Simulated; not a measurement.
The numbers below are computed, except where a source is named.
Correlation energies from several functionals, in hartree. Species: Rg [Rn] 5f14 6d10 7s1; As [Ar] 3d10 4s2 4p3; H 1s1; B+ [He] 2s2; Zn [Ar] 3d10 4s2. Level of theory: non-relativistic Kohn-Sham, exchange-only PBE, spin-polarised, spherical densities, point nucleus (a radial shooting solver on a logarithmic mesh with Libxc functionals). Every spin shell is full or empty, so the densities are truly spherical. Functionals are evaluated on that one density, not self-consistently.

functional,Rg,As,H,B+,Zn
PW92,-12.083,-2.9249,-0.021905,-0.25182,-2.6508
PZ,-12.100,-2.9193,-0.022044,-0.25162,-2.6467
Wigner,-6.0190,-1.6697,0,-0.19338,-1.5837
Chachiyo,-11.964,-2.8800,-0.021933,-0.24619,-2.6098
PBE,-7.3451,-1.5556,-0.0056346,-0.091258,-1.3988
LYP,-6.1957,-1.5555,0,-0.10698,-1.4290
P86,-8.2077,-1.7704,-0.0023198,-0.10056,-1.5934
PW91,-7.8445,-1.6893,-0.0062502,-0.10216,-1.5190
OP (B88),-6.1151,-1.4948,0,-0.11220,-1.3738
SCAN,-7.3986,-1.5678,0,-0.090948,-1.4236
r2SCAN,-7.3972,-1.5790,0,-0.091192,-1.4325
B95,-9.1850,-1.8569,0,-0.10574,-1.6738
Tao-Mo,-7.2171,-1.4836,0,-0.070082,-1.3340

Cost: 5 timed runs behind this took 0.09 to 0.52 s of wall time each (median 0.25 s), on one thread (processor not recorded).
